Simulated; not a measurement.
Reactions of C2H2BrN, SMILES `N#CCBr`.

Gas-phase electronic energies from the program, PBE0-D4/def2-TZVP geometries. CCSD(T)/CBS adds triple-zeta CCSD(T) − MP2 to the extrapolated MP2 energy (def2 sets, frozen cores). This one scheme is used for every species, atoms too. Functionals use def2-TZVPP. Open shells (•) are unrestricted, without spin–orbit coupling. Spin–orbit coupling would lower the free atoms: a little for C; clearly for Br. For Br, Se outer-core shells are correlated without core-valence functions, so the limit isn't a true one: a few kJ/mol of doubt a bond, and 10 to 20 or more in all where bonds break to atoms. Scalar relativity is left out up to krypton. One conformer a species, not always the lowest.

| reaction | CCSD/CBS(def2) (kJ/mol) | PBE-D4 (kJ/mol) | HF/CBS(def2) (kJ/mol) | B2PLYP (kJ/mol) | CCSD(T)/CBS(def2) (kJ/mol) |
| --- | --- | --- | --- | --- | --- |
| `N#CCBr` → Br• + 2 C• + 2 H• + N• | 2348 | 2521 | 1615 | 2396 | 2407 |
| `N#CCBr` + `C[SiH](N)N` → `C[SiH](N)NC#N` + `CBr` | 0 | -11 | -11 | -6 | 0 |
| `N#CCBr` + `CB(N)[SiH3]` → `CB(N)[SiH2]C#N` + `CBr` | -81 | -70 | -84 | -78 | -80 |
| `N#CCBr` + HCl → `N#CCCl` + HBr | 12 | 11 | 7 | 11 | 12 |
| `N#CCBr` + H₂Se → `N#CC[SeH]` + HBr | -17 | -15 | -15 | -16 | -17 |
| `N#CCBr` + `ClC=[Se]` → `ClC(=[Se])CBr` + `C#N` | -6 | 2 | 11 | 1 | -9 |
| `N#CCBr` + `FC[SiH3]` → `FC([SiH3])CBr` + `C#N` | -4 | 5 | 8 | 4 | -6 |

Largest T1 diagnostic: 0.014, for `ClC=[Se]`.

Wall-clock times of runs on species here (2 to 13 atoms): PBE-D4/def2-TZVPP single point (16 runs), 0.25 to 4.9 s each on 2 to 4 threads; PBE0-D4/def2-TZVP vibrational analysis (13 runs), 1.5 s to 3.9 min each on 2 to 4 threads, plus one NVIDIA H100 GPU for one of the runs. They ran on various AMD EPYC, Arm Neoverse and Intel Xeon processors (where recorded). Some hosts and some GPUs were shared, so the times are rough. The program was a development build.
